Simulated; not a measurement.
Kinetic energies: the exact non-interacting value of the Kohn-Sham orbitals and orbital-free approximations, as 100 (|E| - |E exact|)/|E exact|, negative where the magnitude is too small. Species: Ar [Ar]; Tc2+ [Kr] 4d5; Rn [Rn]; C4+ [He]. Method: non-relativistic Kohn-Sham, exchange-only B88, spin-polarised, spherical densities, point nucleus; computed with a radial shooting solver on a logarithmic mesh with Libxc functionals. Every spin shell is full or empty, so the densities are truly spherical. Functionals are evaluated on that one density, not self-consistently.

functional,Ar,Tc2+,Rn,C4+
exact (hartree),526.800,4204.09,21866.8,32.3394
Thomas-Fermi,-7.06,-5.53,-4.49,-8.98
TF + vW,+51.36,+38.18,+30.05,+91.02
TF + vW/5,+4.63,+3.21,+2.41,+11.02
revAPBEK,+0.61,+0.34,+0.19,+2.43
Thakkar,-0.10,-0.51,-0.79,+1.90
Pearson,-1.42,-0.96,-0.80,-2.86
PG1,+23.45,+16.05,+12.07,+54.32
Ernzerhof,0.00,-0.37,-0.46,+5.88

Cost: 4 timed runs behind this took 0.05 to 0.27 s of wall time each, on one thread (processor not recorded).
